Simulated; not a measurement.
Spin states of [FGe]+, started from a rough xTB geometry. Each multiplicity (1, 3) was relaxed separately, from its own r2SCANh/def2-TZVP geometry; that of the singlet:

```xyz
2

F      0.0667    -0.0303    -0.8322
Ge    -0.0667     0.0303     0.8322
```

Charge 1. Energies are electronic, without zero-point terms. Only these multiplicities were tried. The multiplicity alone is fixed; the spatial state is the one that the search reached.

**Question.** Which multiplicity is lowest with frozen-core CCSD(T)/def2-TZVP (restricted for the singlet, unrestricted otherwise), and by how much?

**Answer.** Singlet < triplet. The singlet lies lowest; the triplet follows 113.9 kcal/mol above it.

```tsv
state	ΔE (kcal/mol)	<S²> of the reference	point group	bonding	Hessian
singlet	0.0	0.00	C∞v	same bonds	minimum
triplet	113.9	2.01	C∞v	same bonds	minimum
```

- singlet: Bonds (Å): F1–Ge2 1.674.
- triplet: Bonds (Å): F1–Ge2 1.698.
